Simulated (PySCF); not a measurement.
**Dipole moment and polarisability of `C=C1C(F)=CC(=O)C=C1F`**

C7H4F2O.
Numbering: `[CH2:1]=[C:2]1[C:3]([F:4])=[CH:5][C:6](=[O:7])[CH:8]=[C:9]1[F:10]` (hydrogens: H11, H12 on C1; H13 on C5; H14 on C8)

Structure used (GFN2-xTB), in Å, numbered top down from 1:
```xyz
14
C7H4F2O angstrom
C      2.2687   -0.3152   -0.1104
C      0.9396   -0.1305   -0.0466
C      0.3249    1.1825    0.0595
F      1.1757    2.2210    0.0912
C     -0.9953    1.3881    0.1244
C     -1.9464    0.2704    0.0910
O     -3.1491    0.4375    0.1472
C     -1.3423   -1.0633   -0.0150
C     -0.0160   -1.2255   -0.0771
F      0.5129   -2.4561   -0.1743
H      2.6904   -1.3027   -0.1877
H      2.9486    0.5191   -0.0858
H     -1.4020    2.3845    0.2031
H     -2.0105   -1.9102   -0.0416
```

Level: CAM-B3LYP/def2-SVPD (PySCF), static field, nuclei fixed, core orbitals frozen in the response. The polarisability tensor in these axes (au):

```
x   147.12  -9.51  -4.46
y    -9.51  79.38   2.32
z    -4.46   2.32  48.45
```

Question: Diagonalise the tensor; give its mean and Δα, where Δα² is half the sum of the squared differences of the eigenvalues.

Answer: Principal values 48.13, 78.16 and 148.65 au; mean 91.65 au = 13.58 Å³ = 15.11 × 10⁻⁴⁰ C²·m²/J; Δα = 89.37 au (98 % of the mean).

Question: What is the dipole moment, and where does it point?

Answer: (3.77, -0.52, -0.18) D, 3.81 D in size, pointing from the negative to the positive side. Measured along this direction, the outermost atoms are O7 at the negative end and H12 and H11 at the positive end.

Question: Give the eigenvalues of the traceless quadrupole moment Θ = ½Σq(3rr − r²1), origin at the centre of nuclear charge.

Answer: -5.64, 2.38, 3.26 D·Å. The values depend on the origin, since the dipole doesn't vanish. The electronic extent ⟨r²⟩ about the same centre is 1343 bohr², a root-mean-square distance of 2.29 Å for the 72 electrons.

Question: What would n − 1 = 2πNα be for an ideal gas of these molecules at 500 K and 1 atm, electronic part alone?

Answer: N = p/kT = 1.4678 × 10¹⁹ cm⁻³, so n − 1 = 2π × N × 13.58 × 10⁻²⁴ cm³ = 1252 × 10⁻⁶ at long wavelengths, for an ideal gas.

Question: How large is μ²/3kT at 273 K beside α?

Answer: In Gaussian units μ²/3kT = 128.40 Å³ against 13.58 Å³, a ratio of 9.45; the Debye molar polarisation (4π/3)N_A(α + μ²/3kT) is 358.2 cm³/mol, leaving out the vibrational part.

Isolated species at its GFN2-xTB geometry, gas phase.

The run behind these numbers computed excited states as well. The run took 53 s on one thread, Arm Neoverse V2 (aarch64), no GPU, shared host, and the process peaked at 1.1 GiB of memory.
